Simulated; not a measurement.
Molecule: thiosilicic acid, sum formula H₄SiSO₃, charge 0, multiplicity 1. SMILES: O[Si](O)(O)S

Atoms: O1, Si2, O3, O4, S5, H6, H7, H8, H9. Bonds: O1-Si2, O1-H6, Si2-O3, Si2-O4, Si2-S5, O3-H7, O4-H8, S5-H9.

Optimised bond lengths (Å) and angles (degrees) at several levels: HF/def2-TZVP with the program; SVWN5/def2-TZVP with the program; r2SCAN/def2-TZVP with the program; B3LYP-D3(BJ)/def2-TZVP with the program; wB97X-V/def2-TZVP with the program.

| coordinate | HF/def2-TZVP | SVWN5/def2-TZVP | r2SCAN/def2-TZVP | B3LYP-D3(BJ)/def2-TZVP | wB97X-V/def2-TZVP |
|---|---|---|---|---|---|
| O1-Si2 | 1.611 | 1.627 | ___ | 1.633 | 1.633 |
| O1-H6 | 0.941 | 0.973 | ___ | 0.962 | 0.961 |
| Si2-O3 | 1.612 | 1.628 | ___ | 1.635 | 1.634 |
| Si2-O4 | 1.615 | 1.632 | ___ | 1.639 | 1.637 |
| Si2-S5 | 2.133 | 2.114 | ___ | 2.134 | 2.122 |
| O3-H7 | 0.940 | 0.971 | 0.961 | 0.961 | 0.960 |
| S5-H9 | 1.329 | 1.356 | 1.344 | 1.344 | 1.340 |
| Si2-O1-H6 | 118.9 | 115.5 | ___ | 116.6 | 116.3 |
| O1-Si2-O3 | 106.5 | 105.5 | ___ | 106.1 | 106.1 |
| O1-Si2-O4 | 114.7 | 116.6 | ___ | 115.5 | 115.6 |
| O1-Si2-S5 | 107.8 | 106.4 | ___ | 107.3 | 107.0 |
| O3-Si2-O4 | 107.1 | 105.8 | ___ | 106.5 | 106.4 |

**Question.** Some entries are withheld; supply them.

**Answer.** 
- O1-Si2, r2SCAN/def2-TZVP: 1.631
- O1-H6, r2SCAN/def2-TZVP: 0.963
- Si2-O3, r2SCAN/def2-TZVP: 1.633
- Si2-O4, r2SCAN/def2-TZVP: 1.636
- Si2-S5, r2SCAN/def2-TZVP: 2.127
- Si2-O1-H6, r2SCAN/def2-TZVP: 115.6
- O1-Si2-O3, r2SCAN/def2-TZVP: 105.8
- O1-Si2-O4, r2SCAN/def2-TZVP: 115.8
- O1-Si2-S5, r2SCAN/def2-TZVP: 107.1
- O3-Si2-O4, r2SCAN/def2-TZVP: 106.3
